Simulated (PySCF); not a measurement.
Isomers of C5H11ClOSi2, mass 178.004 u with the commonest isotopes. Level of theory: PBE0/pcSseg-1 in PySCF (dipole) on a GFN2-xTB geometry, gas phase. One conformer each, none proved a minimum here; rigid rotors.

Problem. Order these by out-of-plane moment Σ m c² = (Ia + Ib − Ic)/2, smallest first.
A. `[CH3:1][C:2](=[O:3])[C@@H:4]1[CH2:5][C@@H:6]([Cl:7])[SiH2:8][SiH2:9]1` with C1–C2–C4–C5 -124°, C2–C4–C5–C6 -52°, C4–C5–C6–Cl7 -162°, C5–C6–Si8–Si9 5°, C6–Si8–Si9–C4 20°
B. `[CH3:1][CH2:2][C:3]([C:4](=[O:5])[Cl:6])=[C:7]([SiH3:8])[SiH3:9]` with C1–C2–C3–C4 -82°, C2–C3–C4–O5 178°
C. `[CH3:1][SiH2:2]/[CH:3]=[C:4](/[Cl:5])[C:6](=[O:7])[CH2:8][SiH3:9]` with C1–Si2–C3–C4 -78°, C3–C4–C6–O7 6°, C4–C6–C8–Si9 -71°
D. `[SiH3:1][O:2][C@@H:3]1[CH:4]=[CH:5][C@@H:6]([Cl:7])[C@@H:8]1[SiH3:9]` with Si1–O2–C3–C4 -77°, O2–C3–C4–C5 -127°, C4–C5–C6–Cl7 -104°, C5–C6–C8–Si9 95°, O2–C3–C8–C6 138°
E. `[OH:1][CH2:2][CH2:3][C:4]1=[C:5]([CH2:6][Cl:7])[SiH2:8][SiH2:9]1` with H–O1–C2–C3 54°, O1–C2–C3–C4 -74°, C2–C3–C4–C5 94°, C4–C5–C6–Cl7 -107°

Solution. B (31.34 u·Å²), E (64.26 u·Å²), D (69.58 u·Å²), C (76.64 u·Å²), A (111.88 u·Å²).

Problem. Order these by rotational constant C, smallest first.
A. `[OH:1][CH2:2][CH2:3][C:4]1=[C:5]([CH2:6][Cl:7])[SiH2:8][SiH2:9]1` with H–O1–C2–C3 54°, O1–C2–C3–C4 -74°, C2–C3–C4–C5 94°, C4–C5–C6–Cl7 -107°
B. `[CH3:1][C:2](=[O:3])[C@@H:4]1[CH2:5][C@@H:6]([Cl:7])[SiH2:8][SiH2:9]1` with C1–C2–C4–C5 -124°, C2–C4–C5–C6 -52°, C4–C5–C6–Cl7 -162°, C5–C6–Si8–Si9 5°, C6–Si8–Si9–C4 20°
C. `[CH3:1][SiH2:2]/[CH:3]=[C:4](/[Cl:5])[C:6](=[O:7])[CH2:8][SiH3:9]` with C1–Si2–C3–C4 -78°, C3–C4–C6–O7 6°, C4–C6–C8–Si9 -71°
D. `[CH3:1][CH2:2][C:3]([C:4](=[O:5])[Cl:6])=[C:7]([SiH3:8])[SiH3:9]` with C1–C2–C3–C4 -82°, C2–C3–C4–O5 178°

Solution. D (503.8 MHz), C (518.3 MHz), A (546.1 MHz), B (625.3 MHz).

Problem. Order these by dipole moment, smallest first.
A. `[CH3:1][SiH2:2]/[CH:3]=[C:4](/[Cl:5])[C:6](=[O:7])[CH2:8][SiH3:9]` with C1–Si2–C3–C4 -78°, C3–C4–C6–O7 6°, C4–C6–C8–Si9 -71°
B. `[CH3:1][C:2](=[O:3])[C@@H:4]1[CH2:5][C@@H:6]([Cl:7])[SiH2:8][SiH2:9]1` with C1–C2–C4–C5 -124°, C2–C4–C5–C6 -52°, C4–C5–C6–Cl7 -162°, C5–C6–Si8–Si9 5°, C6–Si8–Si9–C4 20°
C. `[SiH3:1][O:2][C@@H:3]1[CH:4]=[CH:5][C@@H:6]([Cl:7])[C@@H:8]1[SiH3:9]` with Si1–O2–C3–C4 -77°, O2–C3–C4–C5 -127°, C4–C5–C6–Cl7 -104°, C5–C6–C8–Si9 95°, O2–C3–C8–C6 138°
D. `[OH:1][CH2:2][CH2:3][C:4]1=[C:5]([CH2:6][Cl:7])[SiH2:8][SiH2:9]1` with H–O1–C2–C3 54°, O1–C2–C3–C4 -74°, C2–C3–C4–C5 94°, C4–C5–C6–Cl7 -107°
E. `[CH3:1][CH2:2][C:3]([C:4](=[O:5])[Cl:6])=[C:7]([SiH3:8])[SiH3:9]` with C1–C2–C3–C4 -82°, C2–C3–C4–O5 178°

Solution. A (1.83 D), C (2.20 D), E (2.81 D), D (2.98 D), B (3.92 D).

```
                                  SMILES  point group  Ia (u·Å²)  Ib (u·Å²)  Ic (u·Å²)      κ  μa (D)  μb (D)  μc (D)
            C[SiH2]/C=C(/Cl)C(=O)C[SiH3]           C1     334.92     793.37     975.01  -0.76    1.82    0.07    0.21
            CCC(C(=O)Cl)=C([SiH3])[SiH3]           C1     398.24     667.49    1003.04  -0.34    0.61    2.74    0.23
               OCCC1=C(CCl)[SiH2][SiH2]1           C1     483.29     570.68     925.46   0.36    2.49    0.18    1.62
[SiH3]O[C@@H]1C=C[C@@H](Cl)[C@@H]1[SiH3]           C1     298.17     836.31     995.33  -0.84    1.88    0.89    0.72
   CC(=O)[C@@H]1C[C@@H](Cl)[SiH2][SiH2]1           C1     323.27     708.73     808.25  -0.81    3.40    0.76    1.80
```

Cost: 5 timed runs behind this (PBE0/pcSseg-1 NMR shielding; inputs of 20 atoms) needed 55 s to 1.9 min of wall time each (median 81 s), on one thread of various Arm Neoverse processors. The hosts were shared with other jobs, which can slow a run.
